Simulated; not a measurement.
Rh XII, configuration [Ne] 3s2 3p5 3d10 4s2 4p5 (not the ground configuration).

All-electron calculation, scalar-relativistic Kohn-Sham, BLYP, spin-polarised, spherical densities, finite nucleus; open shells are filled with parallel spins first (spin-orbit coupling, left out, can overturn this in heavy ions); Fermi nuclear charge, rms radius 4.4945 fm. Program: a radial shooting solver on a logarithmic mesh with Libxc functionals.

Energy parts (hartree):
| part | energy |
|---|---|
| total | -4729.43873 |
| kinetic | 4900.13776 |
| electron-nucleus | -11112.47262 |
| Hartree | 1613.04807 |
| exchange-correlation | -130.15194 |

Orbitals (lengths in bohr, moments of r in powers of bohr; r(max) is where P^2 peaks):
\begin{tabular}{lrrr}
orbital & occ. & eigenvalue (hartree) & r(max) \\ \hline
1s up & 1 & -856.4966 & 0.02118 \\
1s down & 1 & -856.4364 & 0.02117 \\
2s up & 1 & -132.2217 & 0.1197 \\
2s down & 1 & -132.1860 & 0.1197 \\
2p up & 3 & -119.5461 & 0.09567 \\
2p down & 3 & -119.4883 & 0.09570 \\
3s up & 1 & -30.82925 & 0.3494 \\
3s down & 1 & -30.71790 & 0.3495 \\
3p up & 3 & -26.64872 & 0.3420 \\
3p down & 2 & -26.53604 & 0.3421 \\
3d up & 5 & -20.00436 & 0.2878 \\
3d down & 5 & -19.90579 & 0.2875 \\
4s up & 1 & -10.54506 & 0.8339 \\
4s down & 1 & -10.46465 & 0.8344 \\
4p up & 3 & -9.19535 & 0.8716 \\
4p down & 2 & -9.11721 & 0.8725 \\
\end{tabular}

The highest occupied level is 4p down at -248.09 eV. The density falls to 0.001 e/bohr^3 at r = 2.11 bohr. Spin moment in Bohr magnetons: 2.

The calculation behind this took 0.24 s on one thread (processor not recorded).
